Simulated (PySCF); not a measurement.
C6H18Al2, singlet, geometry from GFN2-xTB (such geometries of metal compounds can be far from the true shape).

The PySCF input:
```python
from pyscf import gto, scf

mol = gto.M(
    atom='''
Al    1.30599286   -0.08017043    0.01531952
Al   -1.30736657    0.08023569    0.00588035
C     0.00057268    1.71120232   -0.42557750
H     0.86744926    2.19976684    0.04693203
H    -0.82879450    2.41348977   -0.24263671
H     0.18047921    1.76550910   -1.50893771
C     1.89649840    0.01391851    1.91168288
H     1.99810478   -0.96473637    2.39113939
H     1.23044911    0.59948281    2.55325096
H     2.88311713    0.48529869    1.98551552
C     2.64066906   -0.01671190   -1.46120642
H     3.37124156   -0.82816706   -1.36730248
H     3.23062863    0.90714505   -1.45569230
H     2.22105639   -0.10462188   -2.46943529
C     0.00123207   -1.70726679   -0.44013061
H    -0.86805000   -2.19964010    0.02397886
H     0.82957574   -2.41122777   -0.25911420
H    -0.17327223   -1.75234429   -1.52479733
C    -1.90585777   -0.03170777    1.89851792
H    -2.87645765   -0.53576786    1.96889671
H    -2.04230282    0.94360784    2.37617745
H    -1.22317578   -0.59380582    2.54360432
C    -2.63190575    0.03050754   -1.48011790
H    -3.22091924   -0.89390715   -1.48852803
H    -2.20460380    0.12908879   -2.48414934
H    -3.36391944    0.84032987   -1.38351006
''',
    basis='pcseg-1',
    verbose=4,
)

mf = scf.RHF(mol)
mf = mf.density_fit(auxbasis='def2-universal-jkfit')
mf.kernel()
```

### Question
What does this run give for the HOMO energy, dipole moment, nuclear repulsion energy, number of basis functions, Mulliken (on the basis functions themselves) charges in atom order, HOMO-LUMO gap?

### Answer

| Property | Value |
|---|---|
| HOMO energy | -10.65 eV |
| dipole moment | 0.50 D |
| nuclear repulsion energy | 535.6568 Eh |
| number of basis functions | 210 |
| Mulliken (on the basis functions themselves) charges in atom order | Al1 1.25, Al2 1.25, C3 -0.91, H4 0.15, H5 0.16, H6 0.15, C7 -0.72, H8 0.11, H9 0.11, H10 0.11, C11 -0.71, H12 0.11, H13 0.11, H14 0.11, C15 -0.91, H16 0.15, H17 0.16, H18 0.15, C19 -0.72, H20 0.11, H21 0.11, H22 0.11, C23 -0.71, H24 0.11, H25 0.11, H26 0.11 |
| HOMO-LUMO gap | 13.74 eV |
